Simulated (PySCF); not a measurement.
C4H12GaN2, SMILES C[N](C)[Ga+][N](C)C, charge +1.

Geometry optimised at PBE-D3(BJ)/def2-SVP. The spin state was assumed, not searched. The isomer is the one that the SMILES or the coordinates give; other isomers of the formula were not compared. Other conformers were not sampled.

The numbers are results of C-PCM-M06-2X/def2-SVP run with PySCF, not measurements.

The values are the electrostatic part of the solvation free energy, E(continuum) − E(gas) at the gas-phase geometry, in a cavity of scaled van der Waals radii (PySCF's table); cavitation and dispersion terms are not included. A continuum can't describe solvent molecules that bind to the metal. In vacuum the orbital gap is 7.21 eV.

| solvent | ε | ΔG(elec) (kcal/mol) | gap (eV) |
|---|---|---|---|
| water | 78.36 | -54.2 | 7.53 |
| chlorobenzene | 5.70 | -45.0 | 7.47 |
| 1-octanol | 9.86 | -49.2 | 7.50 |
